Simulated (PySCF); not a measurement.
Löwdin shares of the frontier orbitals

Species: cis-Ti(THF)2F4, C₈H₁₆F₄O₂Ti (singlet state).
Geometry (PBE0-D3(BJ)/def2-SVP, Å), atoms numbered from 1 in this order:
```
atom  x, y, z in Å
Ti1   -1.4853    0.0119   -1.2636
O2    -1.1643    0.0300    0.9206
C3    -0.8188   -1.1215    1.6985
C4    -1.0094   -0.6791    3.1373
C5    -2.1793    0.2912    3.0110
C6    -1.8615    1.0058    1.7102
H7     0.2099   -1.4106    1.4426
H8    -1.4856   -1.9517    1.4199
H9    -1.2077   -1.5238    3.8120
H10   -0.1125   -0.1543    3.5045
H11   -3.1264   -0.2635    2.9171
H12   -2.2742    0.9836    3.8593
H13   -2.7481    1.3297    1.1495
H14   -1.1990    1.8742    1.8546
F15   -1.4891   -0.0118   -3.0132
O16    0.7113    0.0117   -1.3578
C17    1.5470    1.1462   -1.1112
C18    2.9486    0.6547   -1.4211
C19    2.6903   -0.3307   -2.5568
C20    1.3946   -0.9928   -2.1211
H21    1.3926    1.4634   -0.0712
H22    1.2342    1.9709   -1.7706
H23    3.6287    1.4733   -1.6958
H24    3.3783    0.1347   -0.5495
H25    2.5426    0.2107   -3.5047
H26    3.5026   -1.0560   -2.7049
H27    0.7435   -1.2918   -2.9537
H28    1.5594   -1.8682   -1.4735
F29   -3.2036    0.0271   -0.9185
F30   -1.1539    1.7495   -0.9724
F31   -1.1264   -1.7233   -0.9841
```

Method used: TDDFT CAM-B3LYP/def2-SVPD, vertical, gas phase, core orbitals frozen in the response (PySCF 2.14.0, density-fitted response routines).

Frontier orbitals with the atoms that hold most of them (Löwdin shares over 4%, at most four atoms; ? is withheld):

| orbital | ε (eV) | atoms |
| --- | --- | --- |
| HOMO-3 | -11.27 | C19 15%, C18 15%, H24 9%, H25 9% |
| HOMO-2 | -11.23 | C5 16%, C4 15%, H11 9%, H10 9% |
| HOMO-1 | -9.73 | O16 25%, O2 24%, C17 6%, C3 6% |
| HOMO | -9.64 | ? |
| LUMO | -0.64 | ? |
| LUMO+1 | -0.41 | Ti1 80%, F30 6%, F31 6%, F29 4% |
| LUMO+2 | -0.17 | Ti1 78%, F30 7%, F31 7% |

(1) Give the leading atoms of the LUMO.

(2) Which atoms hold the HOMO, and with what shares?

(3) The HOMO–LUMO gap is 9.00 eV. Where does the response calculation put the lowest singlet, and from which orbitals?

(4) Give energy, strength and leading configuration of S1, S2, S3 and S4, and follow the Löwdin shares of the leading atoms from the occupied to the empty orbital.

Results:

(1) Ti1 (bonded to 4 F and 2 O) 80%; F15 (bonded to Ti) 7%; F29 (bonded to Ti) 7%. By element: titanium 80%, fluorine 14% or more.

(2) O2 (bonded to 2 C and Ti) 26%; O16 (bonded to 2 C and Ti) 25%; C6 (bonded to C, O and 2 H) 6%; C20 (bonded to C, O and 2 H) 6%. By element: oxygen 51%, carbon 12% or more.

(3) S1 is at 5.61 eV (f = 0.010), 3.39 eV below the gap, made of HOMO→LUMO (97%). 

(4) 
- S1 (5.61 eV, f 0.010), HOMO→LUMO (97%): O2 26% → at most 4%, O16 25% → at most 4%, Ti1 at most 6% → 80%, F15 at most 6% → 7%; the Löwdin share of titanium is at most 6% in HOMO and 80% in LUMO (ligand-to-metal charge transfer by this measure)
- S2 (5.71 eV, f 0.012), HOMO-1→LUMO (97%): O16 25% → at most 4%, O2 24% → at most 4%, Ti1 at most 6% → 80%, F15 at most 6% → 7%; the Löwdin share of titanium is at most 6% in HOMO-1 and 80% in LUMO (ligand-to-metal charge transfer by this measure)
- S3 (5.84 eV, f 0.0051), HOMO→LUMO+1 (97%): O2 26% → at most 5%, O16 25% → at most 5%, Ti1 at most 6% → 80%, F30 at most 6% → 6%; the Löwdin share of titanium is at most 6% in HOMO and 80% in LUMO+1 (ligand-to-metal charge transfer by this measure)
- S4 (5.93 eV, f 0.0039), HOMO-1→LUMO+1 (97%): O16 25% → at most 5%, O2 24% → at most 5%, Ti1 at most 6% → 80%, F30 at most 6% → 6%; the Löwdin share of titanium is at most 6% in HOMO-1 and 80% in LUMO+1 (ligand-to-metal charge transfer by this measure)

Orbitals of the list HOMO-3 to LUMO+2 that lie within 0.01 eV of each other are written together with a slash and their weights summed (≥ marks a lower bound); for degenerate orbitals outside that list single weights are arbitrary.

Hardware: 2 threads, Intel Xeon Platinum 8488C (x86_64), on a shared host. Cost: 7.2 min wall, 15 min CPU (with the writing of density and orbital grids), 4.6 GiB resident at most.
